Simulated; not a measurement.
Os6+, 70 electrons, occupied as [Kr] 4d10 4f14 5s1 5p6 5d3 (not the ground configuration). Calculated with a radial shooting solver on a logarithmic mesh with Libxc functionals: scalar-relativistic Kohn-Sham, BLYP, spin-polarised, spherical densities, finite nucleus; open shells are filled with parallel spins first (spin-orbit coupling, left out, can overturn this in heavy ions); Fermi nuclear charge, rms radius 5.4126 fm.

Normalised radial functions P(r) = r R(r), r in bohr:

r	4f up
0.002031	0.0000
0.002346	0.0000
0.002709	0.0000
0.003104	0.0000
0.003585	0.0000
0.004107	0.0000
0.004743	0.0000
0.005434	0.0000
0.006275	0.0000
0.00719	0.0000
0.008303	0.0001
0.009589	0.0001
0.01099	0.0001
0.01269	0.0002
0.01454	0.0004
0.01679	0.0007
0.01923	0.0011
0.02221	0.0019
0.02545	0.0030
0.02939	0.0049
0.03394	0.0080
0.03889	0.0126
0.04491	0.0200
0.05145	0.0307
0.05942	0.0477
0.06808	0.0711
0.07862	0.1067
0.09007	0.1535
0.104	0.2207
0.1201	0.3094
0.1376	0.4151
0.159	0.5502
0.1821	0.6965
0.2103	0.8638
0.241	1.0221
0.2783	1.1744
0.3188	1.2876
0.3682	1.3590
0.4252	1.3694
0.4872	1.3214
0.5626	1.2160
0.6446	1.0769
0.7444	0.9038
0.8529	0.7314
0.985	0.5545
1.128	0.4039
1.303	0.2702
1.505	0.1672
1.724	0.0979
1.991	0.0502
2.282	0.0239
2.635	0.0095
3.019	0.0034
3.486	0.0010
3.994	0.0002
4.613	0.0000

4f up: eigenvalue -136.35 eV, 0 radial nodes, <r> = 0.552 bohr, 90 % of the charge inside 0.898 bohr.

Time and hardware: the run behind this took 0.38 s (wall time) on one thread (processor not recorded).
